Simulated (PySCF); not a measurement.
Species: CH10OSi3.
Z-matrix (Å and degrees, PBE0-D3(BJ)/def2-SVP geometry), rows numbered from 1:
```
C 
Si  1  1.8679
O   2  1.6646  1  110.51
Si  3  1.6607  2  143.63  1    67.04
Si  4  2.3482  3  109.93  2    66.67
H   1  1.1016  2  110.57  3   177.38
H   1  1.1010  2  111.29  3   -62.55
H   1  1.1011  2  110.55  3    57.70
H   2  1.4913  1  110.72  3  -118.76
H   2  1.4976  1  110.29  3   120.67
H   4  1.4994  3  110.42  2   -54.38
H   4  1.4928  3  108.33  2  -172.58
H   5  1.4956  4  110.32  3    58.21
H   5  1.4969  4  110.17  3   178.41
H   5  1.4964  4  110.37  3   -61.68
```

Level: PBE0/def2-SVPD in PySCF, non-relativistic, on one gas-phase PBE0-D3(BJ)/def2-SVP geometry that isn't relaxed in the solvent. The solvent is an IEF-PCM continuum (van der Waals radii × 1.2), and excitations are vertical TDDFT with non-equilibrium linear response and a frozen core. Specific hydrogen bonds and non-electrostatic terms are outside this model.

Gas-phase singlets (H = HOMO, L = LUMO):

```json
{"state": "S1", "E (eV)": "6.128", "λ (nm)": "202", "f": "0.009", "leading configuration": "H→L 98%"}
{"state": "S2", "E (eV)": "6.896", "λ (nm)": "180", "f": "0.002", "leading configuration": "H-1→L 95%"}
{"state": "S3", "E (eV)": "7.039", "λ (nm)": "176", "f": "0.023", "leading configuration": "H→L+1 72%"}
{"state": "S4", "E (eV)": "7.097", "λ (nm)": "175", "f": "0.009", "leading configuration": "H→L+2 69%"}
{"state": "S5", "E (eV)": "7.433", "λ (nm)": "167", "f": "0.255", "leading configuration": "H→L+3 86%"}
```

Task: What are the lowest 5 singlets in dichloromethane (ε = 8.93)?

Result: 
```json
{"state": "S1", "E (eV)": "6.131", "λ (nm)": "202", "f": "0.013", "leading configuration": "H→L 98%", "change by rank (eV)": "+0.003"}
{"state": "S2", "E (eV)": "6.895", "λ (nm)": "180", "f": "0.004", "leading configuration": "H-1→L 94%", "change by rank (eV)": "-0.001"}
{"state": "S3", "E (eV)": "7.057", "λ (nm)": "176", "f": "0.041", "leading configuration": "H→L+1 52%", "change by rank (eV)": "+0.018"}
{"state": "S4", "E (eV)": "7.120", "λ (nm)": "174", "f": "0.009", "leading configuration": "H→L+2 52%", "change by rank (eV)": "+0.023"}
{"state": "S5", "E (eV)": "7.353", "λ (nm)": "169", "f": "0.442", "leading configuration": "H→L+3 93%", "change by rank (eV)": "-0.080"}
```

Task: Give the list for acetonitrile (ε = 35.69), n² = 1.81.

Result: 
```tsv
state	E (eV)	λ (nm)	f	leading configuration	change by rank (eV)
S1	6.136	202	0.013	H→L 98%	+0.008
S2	6.898	180	0.004	H-1→L 94%	+0.002
S3	7.068	175	0.038	H→L+1 51%	+0.029
S4	7.129	174	0.009	H→L+2 51%	+0.032
S5	7.365	168	0.418	H→L+3 93%	-0.068
```

Task: How do the frontier levels move from gas to acetonitrile?

Result: 
```
orbital  gas (eV)  solvent (eV)  change (eV)
 LUMO+2      0.43          0.53        +0.10
 LUMO+1      0.35          0.50        +0.15
   LUMO     -0.37         -0.28        +0.09
   HOMO     -7.80         -7.73        +0.07
 HOMO-1     -8.58         -8.49        +0.09
 HOMO-2     -9.07         -8.96        +0.11
 HOMO-3     -9.45         -9.37        +0.08
```

The HOMO–LUMO gap goes from 7.43 to 7.45 eV.

The run took 36 s wall on one thread of an Arm Neoverse N1, no GPU, shared host, and the process peaked at 0.84 GiB of memory. This is the whole response run at PBE0/def2-SVPD in acetonitrile, SCF included.
